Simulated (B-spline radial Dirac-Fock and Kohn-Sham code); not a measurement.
Electron momentum distribution of Pu²⁰⁺: Compton profiles

System: the Pu²⁰⁺ ion in the configuration 1s2 2s2 2p6 3s2 3p6 3d10 4s2 4p6 4d10 4f14 5s2 5p6 5d6.

Input of the calculation (task.json; shells as n, l, electrons):

```json
{"items": [{
  "Z": 94,
  "q": 20,
  "cfg": [[1, 0, 2], [2, 0, 2], [2, 1, 6], [3, 0, 2], [3, 1, 6], [3, 2, 10], [4, 0, 2], [4, 1, 6], [4, 2, 10], [4, 3, 14], [5, 0, 2], [5, 1, 6], [5, 2, 6]],
  "A": 244,
  "rrms": 5.8948,
  "do": ["scatter"],
  "s": [0.0, 0.03, 0.04, 0.06, 0.07, 0.09, 0.12, 0.15, 0.2, 0.26, 0.33, 0.42, 0.55, 0.7, 0.91, 1.17, 1.51, 1.94, 2.5, 3.23, 4.16, 5.36, 6.9],
  "pz": [0, 0.1, 0.14, 0.21, 0.3, 0.44, 0.64, 0.93, 1.3, 2.0, 2.8, 4.1, 5.9, 8.6, 12.0, 18.0, 26.0, 38.0, 55.0, 80.0, 120.0],
  "hv_scatter": [1000, 2000, 5000, 8047.8, 10000, 17479.3, 100000, 200000]
}]}
```

Launch: `python xray_run.py task.json out`

Calculated with a radial finite-basis atomic code, using the impulse approximation on Dirac-Fock densities. pz is in atomic units of momentum; subshell profiles are per electron, for a selection of subshells; open shells are spread over both j values by their weights.

| pz | J total | J 3d3/2 | J 4d3/2 | J 5d5/2 |
| --- | --- | --- | --- | --- |
| 0 | 4.639 | 0.0237 | 0.0566 | 0.123 |
| 0.3 | 4.628 | 0.0237 | 0.0566 | 0.123 |
| 0.44 | 4.615 | 0.0237 | 0.0566 | 0.123 |
| 0.64 | 4.586 | 0.0237 | 0.0566 | 0.123 |
| 0.93 | 4.525 | 0.0237 | 0.0566 | 0.123 |
| 1.3 | 4.407 | 0.0237 | 0.0566 | 0.123 |
| 2 | 4.063 | 0.0237 | 0.0565 | 0.116 |
| 2.8 | 3.528 | 0.0237 | 0.0561 | 0.0931 |
| 4.1 | 2.715 | 0.0236 | 0.0536 | 0.0410 |
| 5.9 | 2.071 | 0.0235 | 0.0437 | 0.00903 |
| 8.6 | 1.392 | 0.0229 | 0.0222 | 0.00668 |
| 12 | 0.8197 | 0.0207 | 0.00608 | 0.00235 |
| 18 | 0.3929 | 0.0137 | 0.00227 | 0.000521 |
| 26 | 0.1803 | 0.00568 | 0.00161 | 0.000382 |
| 38 | 0.07145 | 0.00120 | 0.000407 | 9.10e-05 |
| 55 | 0.02627 | 0.000147 | 5.07e-05 | 9.99e-06 |
| 80 | 0.009313 | 1.15e-05 | 3.90e-06 | < 1e-6 |
| 120 | 0.002893 | < 1e-6 | < 1e-6 | < 1e-6 |

J(0) = 4.639. The 5p3/2 subshell gives the largest part, 13 %.

Mean momentum ⟨p⟩ by subshell (a.u.): 1s1/2 116, 2s1/2 41.2, 2p1/2 53.4, 2p3/2 42.4, 3s1/2 20.4, 3p1/2 24.2, 3p3/2 20.9, 3d3/2 25.1, 3d5/2 24.2, 4s1/2 10.9, 4p1/2 12.3, 4p3/2 11.0, 4d3/2 12.4, 4d5/2 12.0, 4f5/2 13.1, 4f7/2 12.9, 5s1/2 5.77, 5p1/2 6.26, 5p3/2 5.72, 5d3/2 6.08, 5d5/2 5.93.
